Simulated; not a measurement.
The numbers below are computed, except where a source is named.
Rg, 111 electrons, occupied as [Rn] 5f14 6d10 6f1 (a chosen configuration; the ground configuration is not known). Code: a radial shooting solver on a logarithmic mesh with Libxc functionals. Model: Dirac Kohn-Sham, PBE, spin-unpolarised, spherical densities, point nucleus; open shells fill j = l - 1/2 first.

Normalised radial functions P(r) = r R(r) (large component), r in bohr:

| r | 6p3/2 | 7p1/2 | 6f5/2 |
|---|---|---|---|
| 0.003468 | 0.0247 | 0.0320 | 0.0000 |
| 0.004168 | 0.0332 | 0.0368 | 0.0000 |
| 0.005011 | 0.0443 | 0.0423 | 0.0000 |
| 0.006023 | 0.0584 | 0.0483 | 0.0000 |
| 0.007239 | 0.0760 | 0.0548 | 0.0000 |
| 0.008772 | 0.0983 | 0.0617 | 0.0000 |
| 0.01054 | 0.1234 | 0.0678 | 0.0000 |
| 0.01267 | 0.1510 | 0.0726 | 0.0000 |
| 0.01523 | 0.1791 | 0.0747 | 0.0000 |
| 0.01831 | 0.2039 | 0.0726 | 0.0000 |
| 0.02201 | 0.2196 | 0.0642 | 0.0000 |
| 0.02646 | 0.2187 | 0.0480 | 0.0000 |
| 0.03206 | 0.1907 | 0.0216 | 0.0000 |
| 0.03853 | 0.1306 | -0.0118 | 0.0001 |
| 0.04632 | 0.0365 | -0.0490 | 0.0001 |
| 0.05568 | -0.0826 | -0.0822 | 0.0002 |
| 0.06692 | -0.2027 | -0.1003 | 0.0004 |
| 0.08044 | -0.2851 | -0.0915 | 0.0005 |
| 0.09747 | -0.2835 | -0.0471 | 0.0007 |
| 0.1172 | -0.1692 | 0.0227 | 0.0010 |
| 0.1408 | 0.0401 | 0.0958 | 0.0012 |
| 0.1693 | 0.2699 | 0.1366 | 0.0012 |
| 0.2035 | 0.4036 | 0.1137 | 0.0011 |
| 0.2446 | 0.3390 | 0.0225 | 0.0007 |
| 0.2963 | 0.0479 | -0.1048 | 0.0000 |
| 0.3562 | -0.3202 | -0.1863 | -0.0008 |
| 0.4282 | -0.5647 | -0.1663 | -0.0015 |
| 0.5147 | -0.5127 | -0.0367 | -0.0019 |
| 0.6186 | -0.1464 | 0.1425 | -0.0019 |
| 0.7436 | 0.3781 | 0.2749 | -0.0014 |
| 0.901 | 0.8493 | 0.2817 | -0.0005 |
| 1.083 | 1.0607 | 0.1470 | 0.0007 |
| 1.302 | 1.0109 | -0.0805 | 0.0021 |
| 1.565 | 0.7867 | -0.3267 | 0.0036 |
| 1.881 | 0.5119 | -0.5243 | 0.0055 |
| 2.261 | 0.2795 | -0.6328 | 0.0081 |
| 2.718 | 0.1267 | -0.6422 | 0.0117 |
| 3.293 | 0.0444 | -0.5639 | 0.0175 |
| 3.958 | 0.0128 | -0.4381 | 0.0259 |
| 4.758 | 0.0028 | -0.2976 | 0.0383 |
| 5.719 | 0.0004 | -0.1735 | 0.0561 |
| 6.874 | 0.0000 | -0.0851 | 0.0821 |
| 8.263 | 0.0000 | -0.0351 | 0.1212 |
| 10.01 | 0.0000 | -0.0112 | 0.1737 |
| 12.03 | 0.0000 | -0.0029 | 0.2284 |
| 14.47 | 0.0000 | -0.0006 | 0.2719 |
| 17.39 | 0.0000 | -0.0001 | 0.2823 |
| 20.9 | 0.0000 | 0.0000 | 0.2354 |
| 25.12 | 0.0000 | 0.0000 | 0.1438 |
| 30.44 | 0.0000 | 0.0000 | 0.0658 |
| 36.59 | 0.0000 | 0.0000 | 0.0231 |
| 43.98 | 0.0000 | 0.0000 | 0.0060 |
| 52.87 | 0.0000 | 0.0000 | 0.0011 |

6p3/2: eigenvalue -55.199 eV, 4 radial nodes at r = 0.0491, 0.136, 0.304, 0.653 bohr, <r> = 1.27 bohr, 90 % of the charge inside 1.81 bohr. 7p1/2 (empty): eigenvalue -7.755 eV, 5 radial nodes at r = 0.0363, 0.111, 0.253, 0.535, 1.23 bohr, <r> = 3.04 bohr, 90 % of the charge inside 4.53 bohr. 6f5/2: eigenvalue -0.434 eV, 2 radial nodes at r = 0.298, 0.972 bohr, <r> = 17.3 bohr, 90 % of the charge inside 23.9 bohr.

Cost: the calculation behind this needed 0.41 s of wall time on one thread (processor not recorded).
